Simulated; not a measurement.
Reaction (isomerisation): `C=CO[SiH2][SiH3]` → `C=C[SiH2][SiH2]O`

Program: an electronic-structure code. Geometries: PBE0-D4/def2-TZVP. ΔE: electronic, gas phase. CCSD(T)/CBS is the MP2 limit (def2-TZVPP, def2-QZVPP) plus CCSD(T) − MP2 in def2-TZVPP, frozen cores. Each species was taken in one conformer, which may not be the lowest.

```json
{"species": "`C=CO[SiH2][SiH3]`", "CCSD(T)/CBS(def2) energy (Eh)": "-734.24179"}
{"species": "`C=C[SiH2][SiH2]O`", "CCSD(T)/CBS(def2) energy (Eh)": "-734.26625"}
```

(1) Work out ΔE.

Largest T1 diagnostic among the species: 0.013.

## Answers

(1) ΔE = (-734.26625) − (-734.24179) = -0.02446 Eh = -0.67 eV.

In def2-TZVPP, CCSD(T) changes the Hartree–Fock value by −0.07 eV (the triples alone add +0.00 eV) and MP2 changes it by −0.14 eV. From PBE to PBE0 (25 % exact exchange), in def2-TZVPP and without D4, ΔE moves by −0.04 eV.

Wall-clock times of runs on species here (13 atoms): PBE0-D4/def2-TZVPP single point (2 runs), 2.2 to 3.9 s each; PBE0-D4/def2-TZVP vibrational analysis, 3.8 min. They ran on 4 threads of Arm Neoverse V1 or Intel Xeon 6975P-C. The hosts were shared, and the program was a development build.
